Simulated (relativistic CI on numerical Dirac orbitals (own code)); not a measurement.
Calculated at this level of theory: Dirac-Coulomb-Breit CI, KLI orbitals optimised for each configuration, QED by a radiative potential, unscaled Slater integrals (own radial code, finite nucleus).

The strongest absorption lines from the ground level of an ion, among the configurations computed and to levels below about 4950 eV (vacuum wavelength in Å, gf): 2.6162 (4.6), 2.6238 (5.5), 2.6240 (6.4), 2.6342 (1.2), 2.6356 (1.6), 2.9500 (1), 3.2369 (0.56), 14.065 (0.69).

(1) Which ion is it?
A. Md⁷⁴⁺
B. Ac⁶²⁺
C. Nh⁸⁶⁺
D. Md⁷²⁺

Answers

(1) A. Md⁷⁴⁺ has 27 electrons and the ground level 3s2 3p6 3d9 2D_5/2; the strongest line goes to 3s2 3p6 3d8 4f 2D°_5/2. The pattern of lines fixes the number of electrons, and along that sequence the line energies rise steadily with the charge (about as its square where n changes within one kind of shell, about linearly where n is kept but much faster in heavy ions where fine structure, which grows about as Z⁴, sets the gap, and irregularly where shells cross), which fixes Z. Configurations outside the model, such as inner-shell arrays, can give stronger lines. At this charge energies of transitions that change n are usually good to better than 1 %, and those within a shell (Δn = 0) to a few per cent.

LS names give the leading component of a level, which can be under half, so a name can repeat, a term be missing and a line seem to break the LS rules.

The calculation behind this needed 1.6 s of wall time on one thread (processor not recorded).
